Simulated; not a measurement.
A set of 12 reactions (substitution), with CCSD(T)/CBS values in kJ/mol:

```tsv
reaction	ΔE
`COB(C)[SeH]` + `N[Si]S` → `CS[Si]N` + `CB(O)[SeH]`	-32.0
`CC([SiH3])BF` + `FB(F)S` → `CSB(F)F` + `FBC[SiH3]`	-6.2
`C/C(F)=[CH]/[GeH3]` + `O[Si]S` → `CS[Si]O` + `F/C=[CH]/[GeH3]`	25.4
`OC(O)CF` + HBr → `FCBr` + `OCO`	40.7
`COC(F)F` + HCl → `FC(F)Cl` + CH₃OH	45.8
`C[C@H](F)[C@H](F)C(F)F` + `BO` → `BOC(C)F` + `FCC(F)F`	20.9
`C[CH](C)[Mg][Cl]` + `OBS` → `CC(C)OBS` + `[MgH][Cl]`	20.5
`[SiH3]OC[SiH2]Cl` + H–F → `FCO[SiH3]` + `[SiH3]Cl`	42.8
`OCC1CC1` + H–F → `FC1CC1` + CH₃OH	71.6
`C=CN=C` + `CNC` → `C=CN(C)C` + `C=N`	-7.7
`O=C[SiH2][SiH3]` + `S=CS` → `O=CSC=S` + `[SiH3][SiH3]`	-21.7
`C[CH2][GeH2][CH3]` + `[OH][Ti]([Cl])([Cl])[Cl]` → `C[O][Ti]([Cl])([Cl])[Cl]` + `C[CH2][GeH3]`	59.8
```

Gas-phase electronic energies from the program, PBE0-D4/def2-TZVP geometries. CBS: MP2 limit from def2 TZ/QZ plus the TZ coupled-cluster correction, frozen cores. This one scheme is used for every species. Double bonds are as drawn, so ΔE can hold a change between cis and trans. DFT in def2-TZVPP. B3LYP here is the variant with VWN-RPA as its local correlation; programs differ in this. For Br, Ge, Mg, Se, Ti outer-core shells are correlated without core-valence functions, which leaves a few kJ/mol of doubt a bond. Scalar relativity is left out up to krypton. Each species was taken in one conformer, which may not be the lowest.

(1) Give the mean, mean absolute and largest difference (level minus CCSD(T)/CBS, kJ/mol) for: PBE-D4, r2SCAN-D4, ωB97M-V, B2PLYP, r2SCAN, B3LYP, HF/def2-TZVPP, MP2/def2-TZVPP, CCSD/def2-TZVPP, HF/def2-QZVPP, MP2/def2-QZVPP, SCS-MP2/def2-QZVPP, HF/CBS(def2), CCSD/CBS(def2). (An estimate is asked.)

The largest T1 diagnostic in the set is 0.024, for `[OH][Ti]([Cl])([Cl])[Cl]` (customary mark 0.02).

CCSD(T)/CBS is a level of theory with its own doubt, and the functionals carry their triple-zeta basis error, so these figures describe this set and don't rank the functionals.

Results:

(1) The program gave:
```tsv
level	mean	mean absolute	largest
PBE-D4	-5.8	5.8	-14.4
r2SCAN-D4	-5.1	5.5	-16.0
ωB97M-V	-2.7	3.9	-13.6
B2PLYP	-5.0	5.7	-15.7
r2SCAN	-5.5	5.9	-17.8
B3LYP	-7.5	9.2	-27.9
HF/def2-TZVPP	-7.4	14.1	-34.2
MP2/def2-TZVPP	0.6	3.0	8.6
CCSD/def2-TZVPP	-0.3	4.3	-9.3
HF/def2-QZVPP	-7.6	14.2	-33.6
MP2/def2-QZVPP	0.8	3.7	10.5
SCS-MP2/def2-QZVPP	-1.6	1.6	-4.0
HF/CBS(def2)	-7.6	14.2	-33.5
CCSD/CBS(def2)	0.2	1.7	3.8
```

Wall times of runs on species here (2 to 15 atoms): PBE-D4/def2-TZVPP single point (46 runs), 0.2 to 19 s each on 2 to 8 threads, plus one NVIDIA H100 GPU for 2 of the runs; B97M-V/def2-TZVPP single point (37 runs), 0.45 to 16 s each on 2 to 8 threads, plus one NVIDIA H100 GPU for one of the runs; MP2/def2-QZVPP single point (32 runs), 4.2 to 42 s each on 2 to 8 threads, plus one NVIDIA H100 GPU for 2 of the runs; PBE0-D4/def2-TZVP vibrational analysis (37 runs), 1.2 s to 3.8 min each on 2 to 8 threads, plus one NVIDIA H100 GPU for 3 of the runs. They ran on various AMD EPYC, Arm Neoverse and Intel Xeon processors (where recorded). Some hosts and some GPUs were shared, so the times are rough. The program was a development build.
